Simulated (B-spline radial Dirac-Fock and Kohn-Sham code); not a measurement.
**Relativistic shifts of the levels of Fm⁴⁺**

System: the Fm⁴⁺ ion, configuration 1s2 2s2 2p6 3s2 3p6 3d10 4s2 4p6 4d10 4f14 5s2 5p6 5d10 5f10 6s2 6p6.

Both columns are ΔSCF binding energies of the configuration average from a radial finite-basis atomic code: non-relativistic Hartree-Fock with a point nucleus, and Dirac-Fock with a finite nucleus and the Coulomb interaction alone, averaged over the two j levels with weights 2j+1.

| shell | Hartree-Fock (eV) | Dirac-Fock (eV) | shift (eV) | shift (%) |
| --- | --- | --- | --- | --- |
| 1s | 120158.2 | 142967.0 | +22808.76 | +18.98 |
| 2s | 21383.8 | 27785.9 | +6402.13 | +29.94 |
| 2p | 20721.7 | 22948.7 | +2227.00 | +10.75 |
| 3s | 5632.5 | 7303.9 | +1671.37 | +29.67 |
| 3p | 5303.6 | 5950.3 | +646.62 | +12.19 |
| 3d | 4695.5 | 4665.3 | -30.22 | -0.64 |
| 4s | 1552.1 | 2024.2 | +472.08 | +30.42 |
| 4p | 1394.5 | 1571.5 | +176.93 | +12.69 |
| 4d | 1101.5 | 1090.3 | -11.24 | -1.02 |
| 4f | 691.3 | 638.0 | -53.22 | -7.70 |
| 5s | 392.8 | 516.0 | +123.24 | +31.37 |
| 5p | 326.5 | 367.3 | +40.85 | +12.51 |
| 5d | 207.8 | 200.8 | -6.95 | -3.35 |
| 5f | 68.10 | 57.03 | -11.07 | -16.25 |
| 6s | 91.38 | 115.8 | +24.44 | +26.74 |
| 6p | 69.20 | 75.29 | +6.08 | +8.79 |

Relativity binds 1s, 2s, 2p, 3s, 3p, 4s, 4p, 5s, 5p, 6s, 6p more strongly, among those listed most of all 5s in relative terms, and 3d, 4d, 4f, 5d, 5f more weakly, because the contracted s and p shells screen the nucleus better.

Values without a named source are computed, but for edge energies of neutral atoms, which are taken from tables.
